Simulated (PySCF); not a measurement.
Ga(H)2(F)(MeCN) (C₂H₅FGaN), SMILES CC#N.[F][GaH2] (of its parts, which are bonded in the computed structure), neutral, multiplicity 1.

Coordinates come from a ωB97X-D3(BJ)/def2-SVP optimisation. The structure was generated by enumeration; whether it is a known compound was not checked.

Computed with PySCF with TDDFT-M06-2X/def2-SVPD.

Vertical excitations. Isolated molecule, no solvent.

| state | energy (eV) | λ (nm) | f | main pairs |
|---|---|---|---|---|
| S1 | 6.51 | 190 | 0.000 | HOMO→LUMO+1 83 % |
| S2 | 7.00 | 177 | 0.106 | HOMO→LUMO+2 97 % |
| S3 | 7.05 | 176 | 0.030 | HOMO→LUMO 59 %, HOMO→LUMO+4 26 % |
| S4 | 7.23 | 171 | 0.010 | HOMO−4→LUMO+2 23 %, HOMO−5→LUMO+1 22 %, HOMO→LUMO 19 %, HOMO→LUMO+3 8 % |
| S5 | 7.45 | 167 | 0.003 | HOMO→LUMO+3 32 %, HOMO→LUMO+4 29 %, HOMO−4→LUMO+2 9 %, HOMO→LUMO+1 7 % |
| S6 | 7.94 | 156 | 0.083 | HOMO→LUMO+3 40 %, HOMO→LUMO+5 34 %, HOMO→LUMO+4 10 %, HOMO→LUMO 7 % |
| S7 | 8.11 | 153 | 0.090 | HOMO→LUMO+5 31 %, HOMO→LUMO+6 24 %, HOMO−1→LUMO+2 11 %, HOMO→LUMO+3 11 % |
| S8 | 8.19 | 151 | 0.035 | HOMO−1→LUMO+1 89 % |
| S9 | 8.42 | 147 | 0.031 | HOMO−1→LUMO+2 25 %, HOMO−5→LUMO+1 18 %, HOMO−4→LUMO+1 12 %, HOMO−5→LUMO+2 10 % |
| S10 | 8.42 | 147 | 0.013 | HOMO−5→LUMO+2 25 %, HOMO−4→LUMO+1 22 %, HOMO−2→LUMO+1 13 %, HOMO−5→LUMO+1 13 % |
| T1 | 6.36 | 195 | 0 | HOMO→LUMO+1 72 %, HOMO→LUMO+4 11 % |
| T2 | 6.45 | 192 | 0 | HOMO→LUMO+2 47 %, HOMO−5→LUMO+2 24 %, HOMO−4→LUMO+1 14 % |
| T3 | 6.83 | 181 | 0 | HOMO→LUMO+4 46 %, HOMO→LUMO 14 %, HOMO→LUMO+1 13 %, HOMO→LUMO+6 12 % |
| T4 | 6.94 | 179 | 0 | HOMO→LUMO+2 45 %, HOMO−4→LUMO+1 29 %, HOMO−5→LUMO+2 8 % |
Triplets are in the Tamm–Dancoff approximation, which puts them higher than full response would, so one can lie above its singlet here.
